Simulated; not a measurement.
Ag(CO)(vinyl) (C₃H₃AgO). Charge 0, multiplicity 1. Geometry r2SCAN-D4/def2-SVP, basis def2-TZVP.

| run | HOMO (eV) | LUMO (eV) |
| --- | --- | --- |
| A | -5.69 | -3.10 |
| B | -6.12 | -2.69 |
| C | -6.52 | -2.32 |
| D | -5.55 | -3.26 |
| E | -6.40 | -2.57 |
| F | -5.47 | -3.16 |

In the def2 sets Ag takes a core potential; there is no spin–orbit coupling. B3LYP takes the VWN-RPA correlation. HSE06 is defined as in plane-wave codes, on full-range PBE exchange.

Task: The runs used B3LYP, HSE06, PBE, PBE0, r2SCAN, revPBE. Estimate which is which.

Result: A r2SCAN (0 % exact exchange); B HSE06 (range-separated); C PBE0 (25 % exact exchange); D PBE (0 % exact exchange); E B3LYP (20 % exact exchange); F revPBE (0 % exact exchange). Exact exchange lowers occupied and raises empty levels; among semilocal functionals meta-GGAs tend to open the gap a little, and such runs are hard to tell apart. The gap grows from 2.30 eV (PBE) to 4.20 eV (PBE0).

Timing: 6 timed runs behind this (inputs of 8 atoms) took 1.2 to 2.5 s of wall time each (median 1.6 s), on 4 threads of Arm Neoverse V2. For example: r2SCAN-D4/def2-TZVP single point, 2.5 s. The hosts were shared, and the program was a development build.
